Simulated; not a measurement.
The numbers below are computed, except where a source is named.
Ta LXI, 13 electrons, occupied as [Ne] 3s2 4s1 (not the ground configuration).

Level of theory: Dirac Kohn-Sham, B86b exchange with PBE correlation, spin-unpolarised, spherical densities, point nucleus (a radial shooting solver on a logarithmic mesh with Libxc functionals).

Energy parts (eV):
part                      energy
total                 -309797.88
kinetic                358371.08
electron-nucleus      -690890.42
Hartree                 26726.51
exchange-correlation    -4005.05

Orbitals (lengths in bohr, moments of r in powers of bohr):
| orbital | occ. | eigenvalue (eV) | <r> |
|---|---|---|---|
| 1s1/2 | 2 | -72328.84 | 0.01865 |
| 2s1/2 | 2 | -16323.78 | 0.07721 |
| 2p1/2 | 2 | -15882.12 | 0.06386 |
| 2p3/2 | 4 | -14571.20 | 0.07138 |
| 3s1/2 | 2 | -6653.305 | 0.1862 |
| 4s1/2 | 1 | -3567.451 | 0.3455 |

The highest occupied level is 4s1/2 at -3567.5 eV. The density falls to 0.001 e/bohr^3 at r = 0.78 bohr.

The run behind this took 0.05 s of wall time on one thread of Arm Neoverse V2. The host was shared, so the time is rough.
